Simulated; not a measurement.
The hassium ion Hs2+ inside a hard spherical wall (all orbitals vanish at R), configuration held at [Rn] 5f14 6d5 7s1 and not refilled when levels cross. Method: scalar-relativistic Kohn-Sham, PBEsol, spin-polarised, spherical densities, finite nucleus; open shells are filled with parallel spins first (spin-orbit coupling, left out, can overturn this in heavy ions); Fermi nuclear charge, rms radius 5.97 fm (estimated from 0.836 A^(1/3) + 0.57 fm); computed with a radial shooting solver on a logarithmic mesh with Libxc functionals. Eigenvalues in eV for spin up, with the zero of energy where the potential of the charges vanishes at infinity; a dash marks a level that is unbound or too diffuse for the functional's potential to be trusted. A positive occupied level is held by the wall or, in an anion where self-interaction has pushed it up, behind a barrier. The pressure on the wall is -dE/dV.

| R (bohr) | E (hartree) | kinetic (hartree) | e(6p) | e(5f) | e(7s) | e(6d) | e(7p, empty) | e(7d, empty) | pressure (GPa) |
|---|---|---|---|---|---|---|---|---|---|
| free | -42514.7733 | 54593.310 | -67.297 | -62.358 | -25.066 | -24.410 | -14.605 | - | 0 |
| 20 | -42514.7733 | 54593.310 | -67.297 | -62.358 | -25.066 | -24.410 | -14.605 | - | < 0.0001 |
| 12 | -42514.7733 | 54593.310 | -67.297 | -62.358 | -25.066 | -24.410 | -14.605 | - | < 0.0001 |
| 7 | -42514.7730 | 54593.315 | -67.282 | -62.343 | -25.051 | -24.397 | -14.472 | -5.246 | 0.0357 |
| 6 | -42514.7703 | 54593.349 | -67.199 | -62.253 | -24.964 | -24.322 | -14.052 | -3.140 | 0.420 |
| 4 | -42514.5888 | 54594.671 | -64.907 | -59.667 | -21.596 | -21.995 | -6.254 | 15.215 | 53.6 |
| 3.5 | -42514.2722 | 54596.508 | -62.576 | -56.941 | -17.081 | -19.243 | 2.135 | 29.894 | 192 |

Timing: 7 timed runs behind this took 0.27 to 0.29 s of wall time each (median 0.28 s), on one thread (processor not recorded).
